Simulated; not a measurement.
Reactions of CH8BInSi (`[SiH3]B[CH2][InH2]`).

Computed with an electronic-structure code on PBE0-D4/def2-TZVP structures; ΔE is electronic, products minus reactants. CCSD(T)/CBS adds triple-zeta CCSD(T) − MP2 to the extrapolated MP2 energy (def2 sets, frozen cores). This one scheme is used for every species. Functionals use def2-TZVPP. B3LYP here is the variant with VWN-RPA as its local correlation; programs differ in this. def2 core potentials past Kr. For Br, In, Se outer-core shells are correlated without core-valence functions, which leaves a few kJ/mol of doubt a bond. Scalar relativity is left out up to krypton. Each species was taken in one conformer, which may not be the lowest. Close contacts that the SMILES don't draw, and that count in the energies: Br···B 2.29 Å in `[SiH3]BCBr`.

| reaction | CCSD(T)/CBS(def2) (kcal/mol) |
| --- | --- |
| `[SiH3]B[CH2][InH2]` + `[SiH3]S` → `[SiH3]BCS[SiH3]` + `[InH3]` | 27.5 |
| `[SiH3]B[CH2][InH2]` + `C[S][AlH][OH]` → `C[S][AlH][O][InH2]` + `CB[SiH3]` | -1.1 |
| `[SiH3]B[CH2][InH2]` + H₂ → `[InH3]` + `CB[SiH3]` | 10.0 |
| `[SiH3]B[CH2][InH2]` + `C[SeH]` → `C[Se]B[SiH3]` + `[CH3][InH2]` | -8.2 |
| `[SiH3]B[CH2][InH2]` + dimethylamine → `C[N](C)[InH2]` + `CB[SiH3]` | ? |
| `[SiH3]B[CH2][InH2]` + `COCF` → `FCOB[SiH3]` + `C[CH2][InH2]` | -18.2 |
| `[SiH3]B[CH2][InH2]` + `BO` → `BOB[SiH3]` + `[CH3][InH2]` | -5.3 |
| `[SiH3]B[CH2][InH2]` + `B[SiH2]CBr` → `[SiH3]BCBr` + `B[SiH2][CH2][InH2]` | 6.8 |
| `[SiH3]B[CH2][InH2]` + `OCF` → `FCOB[SiH3]` + `[CH3][InH2]` | ? |
| `[SiH3]B[CH2][InH2]` + `C=N` → `C=NB[SiH3]` + `[CH3][InH2]` | ? |

Q: Fill in the missing values. (Best estimate.)

A: Computed: `[SiH3]B[CH2][InH2]` + dimethylamine → `C[N](C)[InH2]` + `CB[SiH3]`: +6.6 kcal/mol; `[SiH3]B[CH2][InH2]` + `OCF` → `FCOB[SiH3]` + `[CH3][InH2]`: -11.4 kcal/mol; `[SiH3]B[CH2][InH2]` + `C=N` → `C=NB[SiH3]` + `[CH3][InH2]`: -11.9 kcal/mol.

Largest T1 diagnostic: 0.017, for `C=NB[SiH3]`.

Wall times of runs on species here (2 to 14 atoms): PBE0-D4/def2-TZVPP single point (24 runs), 0.05 to 6 s each; PBE0-D4/def2-TZVP relaxation (24 runs), 0.15 s to 3.1 min each; CCSD(T)/def2-TZVPP single point (24 runs), 0.1 s to 17 min each; PBE0-D4/def2-TZVP vibrational analysis (21 runs), 0.15 s to 4.7 min each. They ran on 2 to 4 threads of various AMD EPYC, Arm Neoverse and Intel Xeon processors (where recorded). Some hosts were shared, and the program was a development build.
